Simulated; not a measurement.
Tc I, 43 electrons, occupied as [Kr] 4d5 5s2. All-electron calculation, non-relativistic Kohn-Sham, PBE, spin-polarised, spherical densities, point nucleus; open shells are filled with parallel spins first (spin-orbit coupling, left out, can overturn this in heavy ions); relativity is left out, which matters for an element this heavy. Program: a radial shooting solver on a logarithmic mesh with Libxc functionals.

Unscreened Slater integrals over Kohn-Sham orbitals (hartree). They are taken over the spin-up orbitals.

integral,value
"F0(5s,5s)",0.27298
"F0(5s,4d)",0.33383
"G2(5s,4d)",0.060393
"F0(5s,4p)",0.34807
"G1(5s,4p)",0.020731
"F0(5s,4s)",0.35069
"G0(5s,4s)",0.013672
"F0(4d,4d)",0.54793
"F2(4d,4d)",0.26990
"F4(4d,4d)",0.17486
"F0(4d,4p)",0.63031
"F2(4d,4p)",0.30417
"G1(4d,4p)",0.37814
"G3(4d,4p)",0.22985
"F0(4d,4s)",0.64818
"G2(4d,4s)",0.27472
"F0(4p,4p)",0.75892
"F2(4p,4p)",0.39907
"F0(4p,4s)",0.79010
"G1(4p,4s)",0.53876
"F0(4s,4s)",0.82583

Derived for the open shells (J is the average intra-shell exchange parameter used in DFT+U). 4d: Racah B = F2/49 - 5 F4/441 = 0.003526 hartree, C = 35 F4/441 = 0.01388 hartree, C/B = 3.94, F4/F2 = 0.648, J = (F2 + F4)/14 = 0.03177 hartree.

Timing: the calculation behind this took 0.23 s (wall time) on one thread (processor not recorded).
